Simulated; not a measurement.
Np XLVII, configuration [Kr] 4d10 4f1.

All-electron calculation, Dirac Kohn-Sham, relativistic LDA (MacDonald-Vosko exchange, VWN5 correlation), spin-unpolarised, spherical densities, finite nucleus; open shells fill j = l - 1/2 first; Fermi nuclear charge, rms radius 5.7436 fm. Program: a radial shooting solver on a logarithmic mesh with Libxc functionals.

Energy parts (eV):
| part | energy |
|---|---|
| total | -745809.59 |
| kinetic | 920735.45 |
| electron-nucleus | -1827211.69 |
| Hartree | 169262.84 |
| exchange-correlation | -8596.18 |

Orbitals (lengths in bohr, moments of r in powers of bohr; r(max) is where P^2 peaks):
orbital  occ.  eigenvalue (eV)       <r^4>    r(max)
1s1/2       2        -119893.6   1.889e-07  0.008023
2s1/2       2        -24208.04  0.00002545   0.04803
2p1/2       2        -23456.68  0.00001448   0.03416
2p3/2       4        -19482.50  0.00002765   0.04318
3s1/2       2        -7675.590   0.0008761    0.1352
3p1/2       2        -7332.709   0.0007379    0.1250
3p3/2       4        -6399.800    0.001164    0.1426
3d3/2       4        -5856.122   0.0007274    0.1095
3d5/2       6        -5666.340   0.0008278    0.1141
4s1/2       2        -3307.212     0.01412    0.2915
4p1/2       2        -3152.682     0.01379    0.2860
4p3/2       4        -2864.155     0.01969    0.3158
4d3/2       4        -2621.587     0.01812    0.2993
4d5/2       6        -2563.934     0.01987    0.3073
4f5/2       1        -2269.527     0.01441    0.2492
4f7/2       0        -2251.996     0.01499    0.2524

The highest occupied level is 4f5/2 at -2269.5 eV. The electron density at the nucleus is 6.626e+06 e/bohr^3. Summed over all electrons, <r^2> = 2.549 bohr^2, which gives a Langevin (diamagnetic) susceptibility term of -2.02 x 10^-6 cm^3/mol.

The run behind this took 0.1 s of wall time on one thread (processor not recorded).
